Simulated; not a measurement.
The same path of FGeH3 + FH (7 atoms, charge 0, multiplicity 1) was run twice with different band settings. Lost on the way: Ge1–H2, F6–H7. Made: Ge1–F6, H2–H7.

These are results of an electronic-structure code, RKS PBE-D4/def2-SVP, not measurements.

Relaxed end points:

```xyz
7
Properties=species:S:1:pos:R:3
Ge 0.315 -0.188 0.064
H 0.682 -0.439 1.540
H 1.533 0.265 -0.779
F -0.750 1.263 0.040
H -0.478 -1.324 -0.611
F -2.290 -0.102 1.466
H -1.959 0.640 0.970
```

```xyz
7
Properties=species:S:1:pos:R:3
Ge -0.404 -0.126 -0.714
H -0.035 0.275 3.338
H 1.031 -0.027 -0.153
F -0.825 1.425 -1.401
H -0.743 -1.217 -1.753
F -1.493 -0.336 0.644
H -0.480 0.122 2.728
```

Common settings: movable images 7; climbing image yes; spring 5.0 eV/Å²; optimiser quadratic models (default); force threshold 0.05 eV/Å; iteration limit 60; end points relaxed.

| run | start path |
| --- | --- |
| 1 | through a guess of the saddle point |
| 2 | straight line |

Q: What does each run give, and how far can it be trusted?

A: Run 1: converged after 22 iterations, highest image 1.406 eV above the first end. Neighbouring images differ by up to 1.5 eV, so the band resolves the path poorly. A vibrational analysis at the climbing image gives one clearly imaginary mode, 789i cm⁻¹: a first-order saddle point.
Run 2: converged after 25 iterations, highest image 1.407 eV above the first end. Neighbouring images differ by up to 1.5 eV, so the band resolves the path poorly. Another band between the same ends (7 images) ends at a top of the same energy, where a vibrational analysis finds 1 clearly imaginary mode.
The orbitals stay closed-shell, which can raise the energy where a bond breaks towards radicals; this wasn't checked here.

Wall times: PBE-D4/def2-SVP relaxation (2 runs, 7 atoms), 25 to 27 s each; PBE-D4/def2-SVP vibrational analysis, 49 s; PBE-D4/def2-SVP path search (2 runs, 7 atoms), 4.2 to 4.9 min each. They ran on one thread of Arm Neoverse V2. Launch command: `dft run input.yaml --threads 1 --pin off --max-ram 2048MiB --backend cpu --events-out ev --progress --plain --runs-dir out`. This isn't a like-for-like benchmark. The hosts were shared with other jobs. The program was a development build.
